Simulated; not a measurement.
Ideal-gas functions of `[AlH2][SiH2][ZnH]` at 298.15 K and 1 bar, from a frequency run at PBE0-D4/def2-TZVP.

Molar mass 125.5 g/mol, point group Cs (symmetry number 1), electronic degeneracy 1, moments of inertia 53.787, 355.799, 396.208 u Å². Harmonic wavenumbers (cm⁻¹, unscaled): 66, 87, 283, 302, 352, 374, 416, 463, 521, 589, 619, 776, 911, 1850, 1902, 1913, 2168, 2178.

Use S(trans) = R[1.5 ln M + 2.5 ln T − 1.1517]; rotational temperatures θ = 24.2544 K / I; S(rot) = R[ln(√π/σ · √(T³/θAθBθC)) + 1.5]; for each mode x = 1.438777 ν̃/T, S = R[x/(eˣ − 1) − ln(1 − e⁻ˣ)] and H = RT x/(eˣ − 1); 1 cm⁻¹ = 0.0119627 kJ/mol; R = 8.31446 J/(mol·K).

Problem. By hand: the entropy, in J/(mol·K).

Solution. Translation 169.1. Rotation: θ = 0.4509, 0.0682, 0.0612 K, giving 114.4. Vibration, mode by mode: 17.86, 15.59, 6.34, 5.88, 4.84, 4.45, 3.79, 3.17, 2.54, 1.96, 1.75, 0.95, 0.56, 0.01, 0.01, 0.01, 0.00, 0.00, in all 69.7. Electronic 0.0. Sum 353.2 J/(mol·K).

Problem. By hand: H − E and G − E in kJ/mol, counted from the electronic energy.

Solution. Zero-point energy ½ × 15770 × 0.0119627 = 94.3; thermal vibration 11.4; translation, rotation and pV give 4 RT = 9.9. H − E = 115.6 kJ/mol, and G − E = 115.6 − 298.15 × 353.2/1000 = 10.3 kJ/mol.

Vibration gives 20 % of the entropy, 33.5 J/(mol·K) of it from the modes under 150 cm⁻¹: soft modes count most, and the harmonic formula is weakest for them.

Wall-clock times of runs on this molecule (8 atoms): PBE0-D4/def2-TZVP relaxation, 20 s; PBE0-D4/def2-TZVP vibrational analysis, 93 s. They ran on 4 threads of virtual AMD Turin. The hosts were shared, and the program was a development build.
